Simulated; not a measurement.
Ra87+, 1 electrons, occupied as 1s1 (the NIST ground configuration).

Calculated with a radial shooting solver on a logarithmic mesh with Libxc functionals: scalar-relativistic Kohn-Sham, exchange-only LDA, spin-polarised, spherical densities, point nucleus; open shells are filled with parallel spins first (spin-orbit coupling, left out, can overturn this in heavy ions).

Energy parts (hartree):
part                   energy
total              -4379.2413
kinetic             5712.2197
electron-nucleus  -10095.8661
Hartree               33.2333
exchange             -28.8281

Orbitals (lengths in bohr, moments of r in powers of bohr; <r^-3> diverges for s and p1/2):
| orbital | occ. | eigenvalue (hartree) | <r^2> | <r^4> | <r^-3> |
|---|---|---|---|---|---|
| 1s up | 1 | -4355.617 | 0.0002895 | 2.351e-07 | - |
| 2s up | 0 | -1113.461 | 0.003993 | 0.00002729 | - |
| 2p up | 0 | -1010.870 | 0.003360 | 0.00002189 | 46370 |

The highest occupied level is 1s up at -118522 eV. The density falls to 0.001 e/bohr^3 at r = 0.10 bohr. Summed over all electrons, <r^2> = 0.0002895 bohr^2, which gives a Langevin (diamagnetic) susceptibility term of -0.000229 x 10^-6 cm^3/mol. Spin moment in Bohr magnetons: 1.

The run behind this needed 0.03 s of wall time on one thread (processor not recorded).
